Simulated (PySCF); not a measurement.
# Ds⁷⁸⁺: ionisation energy

Ds⁷⁸⁺ [Ar] 3d10 4s2 4p2 (3P) → Ds⁷⁹⁺ [Ar] 3d10 4s2 4p1 (2P), as a difference of total energies. All numbers are calculated (PySCF 2.14, the spin-free X2C one-electron Hamiltonian (Gaussian nucleus), in an even-tempered Gaussian basis (17 s from 15 bohr⁻², ratio 2.5; 14 p from 20 bohr⁻², ratio 2.5; 7 d from 36 bohr⁻², ratio 2.5; 4 f from 91 bohr⁻², ratio 2.7; 4 g from 140 bohr⁻², ratio 2.7)). Correlated levels: outer shells: [Ne] frozen; virtual orbitals above 40 to 60 times the deepest correlated orbital energy dropped. The calculations carry no spin-orbit coupling.

```
                method  ionisation energy (eV)
                   UHF                  6615.7
                   LDA                  6618.1
                   PBE                  6617.6
                  PBE0                  6617.4
                r2SCAN                  6617.8
                 B3LYP                  6618.4
             BHandHLYP                  6617.8
    MP2 (outer shells)                  6616.9
SCS-MP2 (outer shells)                  6616.7
```

Spin-orbit coupling is strong in these open shells (close to jj coupling). The scalar numbers leave it out and a first-order estimate fails, so it can dominate the gap to the real levels.

Breit and QED terms and the two-electron picture change are absent.

For comparison: 7230 ± 120 eV (theoretical estimate listed by NIST; NIST Atomic Spectra Database, ionization energies).
